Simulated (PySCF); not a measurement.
Field gradients from PBE0/pcSseg-1 densities (PySCF, non-relativistic) at GFN2-xTB geometries, isolated species, one conformer each; χzz is the principal value of largest magnitude, with Q(14N) = 0.02044 b, Q(17O) = −0.0256 b, Q(33S) = −0.0678 b. GFN2-xTB bond lengths can be off by several hundredths of an ångström, more for odd bonds, and the gradients follow them. A larger basis could move these couplings by a tenth or more.

Problem. Rank these 14N sites by the size of the quadrupole coupling, smallest first.
A. The primary amine nitrogen of `C#C[Si@]1(C)C[C@H](CN)C1`
B. The aniline-type nitrogen of `CNc1c(F)csc1C`
C. N3 (nitrogen bonded to C and S) in `[N:1]#[C:2][N-:3][S:4](=[O:5])(=[O:6])[F:7]`
D. The nitrogen bridging silicon atoms of `CC(=O)[Si@@H]1CC[SiH2]N1`
E. The nitrogen bonded to 2 C and P of `C=C[P+]1(C)N(C)C=CN1C`
F. The nitrile nitrogen of `Cc1pcpc(C#N)p1`

Solution. D (3.527 MHz), C (4.371 MHz), F (4.582 MHz), E (5.315 MHz), A (5.534 MHz), B (5.858 MHz).

Problem. These 17O couplings (χzz in MHz, η) are listed in rising order: (-11.65, 0.80); (-10.16, 0.43); (-7.695, 0.55); (12.29, 0.57); (12.85, 0.59); (13.59, 0.68). Assign them to: the silyl ether oxygen of `N[Si@H]1CCCO1`; the aryl ether oxygen of `CCCn1cc(OC)nn1`; the carbonyl oxygen of `CC(=O)[Si@@H]1CC[SiH2]N1`; the silanol oxygen of `C=C[Si@H](O)[SiH2]CN=C`; the carbonyl oxygen of `CN(C)[SiH2]C=O`; the aldehyde oxygen of `Cc1cc(C=O)cnn1`.

Solution. -11.65 MHz, η 0.80: the aryl ether oxygen of `CCCn1cc(OC)nn1`; -10.16 MHz, η 0.43: the silyl ether oxygen of `N[Si@H]1CCCO1`; -7.695 MHz, η 0.55: the silanol oxygen of `C=C[Si@H](O)[SiH2]CN=C`; 12.29 MHz, η 0.57: the aldehyde oxygen of `Cc1cc(C=O)cnn1`; 12.85 MHz, η 0.59: the carbonyl oxygen of `CC(=O)[Si@@H]1CC[SiH2]N1`; 13.59 MHz, η 0.68: the carbonyl oxygen of `CN(C)[SiH2]C=O`.

Problem. These 33S couplings (χzz in MHz, η) are listed in rising order: (-30.42, 0.83); (-17.78, 0.27); (45.51, 0.72). Assign them to: the thiophene-type sulfur of `CNc1c(F)csc1C`; the sulfonyl sulfur of `N#C[N-]S(=O)(=O)F`; the sulfide sulfur of `CS/C(=C/F)[C@@H](C)C#N`.

Solution. -30.42 MHz, η 0.83: the thiophene-type sulfur of `CNc1c(F)csc1C`; -17.78 MHz, η 0.27: the sulfonyl sulfur of `N#C[N-]S(=O)(=O)F`; 45.51 MHz, η 0.72: the sulfide sulfur of `CS/C(=C/F)[C@@H](C)C#N`.

All sites together:

```tsv
nucleus	site	Vzz (au)	η	χzz (MHz)
14N	the nitrogen bonded to 2 C and P of C=C[P+]1(C)N(C)C=CN1C	-1.107	0.07	-5.315
14N	N3 (nitrogen bonded to C and S) in [N:1]#[C:2][N-:3][S:4](=[O:5])(=[O:6])[F:7]	0.910	0.49	4.371
14N	the primary amine nitrogen of C#C[Si@]1(C)C[C@H](CN)C1	-1.152	0.10	-5.534
14N	the nitrile nitrogen of Cc1pcpc(C#N)p1	-0.954	0.04	-4.582
14N	the aniline-type nitrogen of CNc1c(F)csc1C	-1.220	0.12	-5.858
14N	the nitrogen bridging silicon atoms of CC(=O)[Si@@H]1CC[SiH2]N1	-0.734	0.38	-3.527
17O	the silyl ether oxygen of N[Si@H]1CCCO1	1.690	0.43	-10.16
17O	the aryl ether oxygen of CCCn1cc(OC)nn1	1.936	0.80	-11.65
17O	the carbonyl oxygen of CC(=O)[Si@@H]1CC[SiH2]N1	-2.136	0.59	12.85
17O	the silanol oxygen of C=C[Si@H](O)[SiH2]CN=C	1.279	0.55	-7.695
17O	the carbonyl oxygen of CN(C)[SiH2]C=O	-2.260	0.68	13.59
17O	the aldehyde oxygen of Cc1cc(C=O)cnn1	-2.042	0.57	12.29
33S	the thiophene-type sulfur of CNc1c(F)csc1C	1.910	0.83	-30.42
33S	the sulfonyl sulfur of N#C[N-]S(=O)(=O)F	1.116	0.27	-17.78
33S	the sulfide sulfur of CS/C(=C/F)[C@@H](C)C#N	-2.857	0.72	45.51
```

Timing: 12 timed runs behind this (PBE0/pcSseg-1 NMR shielding; inputs of 7 to 24 atoms) needed 7.7 s to 2.9 min of wall time each (median 44 s), on one thread of various Arm Neoverse and Intel Xeon processors (where recorded). Some hosts were shared, so the times are rough.
